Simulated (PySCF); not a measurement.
`CC(=O)C=C=C=CF`, C₆H₅FO

Molfile (atoms numbered from 1):
```
C6H5FO
     RDKit          3D

 13 12  0  0  0  0  0  0  0  0999 V2000
   -0.7627   -0.1663    1.6267 C   0  0  0  0  0  0  0  0  0  0  0  0
   -1.3551   -1.1116    0.6148 C   0  0  0  0  0  0  0  0  0  0  0  0
   -2.2295   -1.9044    0.8793 O   0  0  0  0  0  0  0  0  0  0  0  0
   -0.8012   -1.0194   -0.7499 C   0  0  0  0  0  0  0  0  0  0  0  0
    0.1502   -0.1834   -1.1048 C   0  0  0  0  0  0  0  0  0  0  0  0
    1.0585    0.6108   -1.4535 C   0  0  0  0  0  0  0  0  0  0  0  0
    2.0079    1.4432   -1.8098 C   0  0  0  0  0  0  0  0  0  0  0  0
    2.5689    2.3011   -0.9466 F   0  0  0  0  0  0  0  0  0  0  0  0
   -1.2389   -0.3148    2.5923 H   0  0  0  0  0  0  0  0  0  0  0  0
    0.3074   -0.3429    1.7139 H   0  0  0  0  0  0  0  0  0  0  0  0
   -0.9072    0.8616    1.3001 H   0  0  0  0  0  0  0  0  0  0  0  0
   -1.2282   -1.6973   -1.4767 H   0  0  0  0  0  0  0  0  0  0  0  0
    2.4255    1.5238   -2.8040 H   0  0  0  0  0  0  0  0  0  0  0  0
  1  2  1  0
  2  3  2  0
  2  4  1  0
  4  5  2  0
  5  6  2  0
  6  7  2  0
  7  8  1  0
  1  9  1  0
  1 10  1  0
  1 11  1  0
  4 12  1  0
  7 13  1  0
M  END
```

Theory: PySCF 2.14.0, quadratic response wB97X-D/def2-SVPD first hyperpolarisability, Taylor convention, gas phase. Geometry: GFN2-xTB.

(1) Give the tensor of the second harmonic β(−2ω;ω,ω) at 1340 nm in the axes of these coordinates.

## Answers

(1) In au, Taylor convention; rows are the first index (the induced dipole):
```
      xx     yy      zz     xy      xz     yz
x  +86.5  +69.3  +109.3  +78.8   -49.2  -20.7
y  +80.0  +70.4   +65.3  +69.0   -23.0   +9.3
z  -46.9   +9.3  -111.3  -20.4  +102.2  +58.2
```
Norm of βᵢ = ⅓ Σⱼ (βᵢⱼⱼ + βⱼᵢⱼ + βⱼⱼᵢ): 366.7 au, hyper-Rayleigh value 145.1 au.

Time and hardware: the PySCF run behind this (13 atoms in its input) took 46 s of wall time on one thread of Arm Neoverse V1, with a peak memory of 0.75 GiB. The host was shared with other jobs.
